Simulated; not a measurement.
The numbers below are computed, except where a source is named.
Exchange energies: the exact (Fock) value of the Kohn-Sham orbitals and density-functional approximations, in hartree. Species: Bi [Hg] 6p3; Sr [Kr] 5s2; Yb [Xe] 4f14 6s2; Kr3+ [Ar] 3d10 4s2 4p3. Level of theory: non-relativistic Kohn-Sham, r2SCAN, spin-polarised, spherical densities, point nucleus; meta-GGA in the generalised Kohn-Sham scheme (a radial shooting solver on a logarithmic mesh with Libxc functionals). Every spin shell is full or empty, so the densities are truly spherical. Functionals are evaluated on that one density, not self-consistently.

functional        Bi        Sr        Yb      Kr3+
exact       -366.194  -101.907  -275.890  -92.7908
LDA          -352.40   -96.357   -265.38   -87.630
B88          -366.32   -101.95   -276.81   -92.857
revPBE       -365.14   -101.65   -275.91   -92.593
AM05         -353.09   -96.787   -266.00   -88.062
SOGGA        -359.58   -99.342   -271.32   -90.430
TPSS         -364.51   -101.75   -275.51   -92.701
revTPSS      -362.81   -101.05   -274.06   -92.049
SCAN         -366.32   -102.14   -276.67   -93.024
r2SCAN       -365.47   -101.86   -276.01   -92.778
MS2          -363.67   -101.43   -274.76   -92.401
Tao-Mo       -363.06   -101.19   -274.29   -92.178
TASK         -359.58   -99.411   -270.94   -90.546

Run times: 4 timed runs behind this took 0.11 to 0.21 s of wall time each, on one thread (processor not recorded).
